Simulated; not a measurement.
Isolated molecules relaxed with PBE0-D4/def2-TZVP; ΔE leaves out vibrations. CCSD(T)/CBS is the MP2 limit (def2-TZVPP, def2-QZVPP) plus CCSD(T) − MP2 in def2-TZVPP, frozen cores. This one scheme is used for every species. DFT in def2-TZVPP. B3LYP here is the variant with VWN-RPA as its local correlation; programs differ in this. Each species was taken in one conformer, which may not be the lowest.

Consider the cleavage of the Si–Si bond: `F[SiH](F)[SiH](F)F` + CH₃SH → `CS[SiH](F)F` + `F[SiH2]F`.

| species | B3LYP energy (Eh) |
| --- | --- |
| `F[SiH](F)[SiH](F)F` | -980.06519 |
| CH₃SH | -438.75246 |
| `CS[SiH](F)F` | -928.21865 |
| `F[SiH2]F` | -490.63345 |

(1) Work out ΔE.

Largest T1 diagnostic among the species: 0.013.

Answers

(1) ΔE = (-928.21865) + (-490.63345) − (-980.06519) − (-438.75246) = -0.03445 Eh = -90.4 kJ/mol. CCSD(T)/CBS gives -100.9 kJ/mol.

From PBE to PBE0 (25 % exact exchange), in def2-TZVPP and without D4, ΔE moves by −5.8 kJ/mol.

Wall-clock times of runs on species here: CCSD(T)/def2-TZVPP single point (4 runs), 1.4 s to 2.1 min each. They ran on 4 threads of various AMD EPYC, Arm Neoverse and Intel Xeon processors. Shared hosts; development build.
